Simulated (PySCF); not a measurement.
Finite-field polarisability of Ar⁺ (argon, charge +1)

[Ne] 3s2 3p5, 2P determinant. Computed with PySCF 2.14 in aug-cc-pVQZ-DK (7s6p4d3f2g, 84 functions), with scalar relativity by spin-free X2C-1e. Frozen: [Ne]. Energy changes in a uniform field (μhartree):

```
axis  F (au)        HF       MP2      CCSD   CCSD(T)
   x  0.0055  -100.431  -101.093  -100.696  -100.902
   x   0.011  -401.767  -404.422  -402.832  -403.658
   y  0.0054   -99.348  -100.537  -100.114  -100.394
   y  0.0108  -397.472  -402.234  -400.542  -401.665
```

By symmetry the remaining axis equals y.

Problem. Derive α along x at CCSD(T) from the two fields.

Solution. With ΔE = −αF²/2 − γF⁴/24, α = −(16 ΔE(F) − ΔE(2F))/(6F²) = 6.671 bohr³.

Problem. And the mean polarisability at each level?

Solution. The components xx, yy, zz at CCSD(T) are 6.671, 6.885, 6.885, the third axis being equal by symmetry to one of the two computed. Means: HF 6.756, MP2 6.825, CCSD 6.796, CCSD(T) 6.814 bohr³.
